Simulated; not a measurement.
The same group exchange along the group O, S, Se.

Isolated molecules relaxed with PBE0-D4/def2-TZVP; ΔE leaves out vibrations. CBS: MP2 limit from def2 TZ/QZ plus the TZ coupled-cluster correction, frozen cores. This one scheme is used for every species. DFT in def2-TZVPP. For Se outer-core shells are correlated without core-valence functions, which leaves a few kJ/mol of doubt a bond. Scalar relativity is left out up to krypton. One conformer a species, not always the lowest.

| reaction | CCSD(T)/CBS(def2) (kJ/mol) |
| --- | --- |
| `NBO` + `CBC` → `CB(C)BN` + H₂O | 141 |
| `NBS` + `CBC` → `CB(C)BN` + H₂S | ? |
| `NB[SeH]` + `CBC` → `CB(C)BN` + H₂Se | 91 |

(1) Fill in the missing values. (An estimate is asked.)

Largest T1 diagnostic: 0.012, for `NBS`.

## Answers

(1) The program gave: `NBS` + `CBC` → `CB(C)BN` + H₂S: +93.6 kJ/mol.

Wall times of runs on species here: PBE0-D4/def2-TZVP vibrational analysis (7 runs), 0.8 to 88 s each. They ran on 2 threads of AMD EPYC 7R13 or Arm Neoverse V1 (where recorded). Some shared hosts; development build.
